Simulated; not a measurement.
`[SiH3]O[CH2][AlH][Cl]` + HCl → `Cl[CH2][AlH][Cl]` + silanol  (substitution at a C–O bond)

Gas-phase electronic energies from the program, PBE0-D4/def2-TZVP geometries. CCSD(T)/CBS is the MP2 limit (def2-TZVPP, def2-QZVPP) plus CCSD(T) − MP2 in def2-TZVPP, frozen cores. This one scheme is used for every species. Functionals use def2-TZVPP. Each species was taken in one conformer, which may not be the lowest. Close contacts that the SMILES don't draw, and that count in the energies: Al···Cl 2.46 Å in `Cl[CH2][AlH][Cl]`.

`[SiH3]O[CH2][AlH][Cl]`:

Z-matrix (Å, degrees):
```
Si
Al 1 2.997
O 1 1.627 2 67.1
H 1 1.478 2 131.5 3 98.6
H 1 1.483 2 111.4 3 -109.2
H 1 1.536 2 38.7 3 164.1
Cl 2 2.112 1 115.0 3 130.7
C 2 1.997 1 58.2 3 21.5
H 2 1.579 1 106.9 3 -95.8
H 8 1.096 2 114.1 1 98.3
H 8 1.094 2 112.2 1 -140.1
```

HCl:

Cartesian coordinates in Å:
```
Cl 0.167 -0.609 -0.101
H -0.167 0.609 0.101
```

`Cl[CH2][AlH][Cl]`:

```xyz
7

Cl   -1.393   -0.273    1.073
C    -0.725   -0.168   -0.653
Al    0.868    0.358    0.334
Cl    2.263   -1.152    0.765
H    -0.823   -1.164   -1.075
H    -1.350    0.552   -1.175
H     1.159    1.848    0.732
```

`O[SiH3]`:

```xyz
6

O     0.018    1.137    0.592
Si    0.089   -0.253   -0.290
H    -0.470    1.119    1.416
H     0.738   -1.356    0.472
H     0.893    0.069   -1.491
H    -1.267   -0.716   -0.698
```

| level | ΔE (kJ/mol) |
| --- | --- |
| r2SCAN | -47.8 |
| HF/def2-QZVPP | -54.6 |
| MP2/CBS(def2) | -52.7 |
| CCSD/CBS(def2) | -47.4 |

Problem. What does CCSD(T)/CBS give? (Best estimate.)

Solution. Computed: -47.0 kJ/mol. The listed levels differ from it by -0.8, -7.6, -5.7, -0.4 kJ/mol.

Largest T1 diagnostic among the species: 0.011.

The D4 term adds +6.7 kJ/mol with B3LYP and +4.0 kJ/mol with PBE0; it sums over pairs of atoms, weighted by their polarisabilities, and B3LYP, whose exchange is more repulsive, gets the larger term. In def2-TZVPP, CCSD(T) changes the Hartree–Fock value by +11.6 kJ/mol (the triples alone add +0.4 kJ/mol) and MP2 changes it by +5.9 kJ/mol.

B3LYP here is the variant with VWN-RPA as its local correlation; programs differ in this.

CCSD(T)/CBS has its own doubt, a few kJ/mol and more with outer-core shells, so smaller differences from it don't rank the levels.

Wall-clock times of runs on species here (2 to 11 atoms): CCSD(T)/def2-QZVPP single point, 0.95 s on 2 threads; PBE0-D4/def2-TZVPP single point (4 runs), 0.2 to 3.9 s each on 2 to 4 threads; PBE0-D4/def2-TZVP relaxation (4 runs), 0.65 to 42 s each on 2 to 4 threads; MP2/def2-QZVPP single point (3 runs), 4.3 to 20 s each on 2 to 4 threads; PBE0-D4/def2-TZVP vibrational analysis (3 runs), 1.5 s to 1.9 min each on 2 threads; CCSD(T)/def2-TZVPP single point (4 runs), 0.25 s to 2.3 min each on 2 to 4 threads. They ran on Arm Neoverse V1 or Arm Neoverse V2 (where recorded). Some hosts were shared, so the times are rough. The program was a development build.
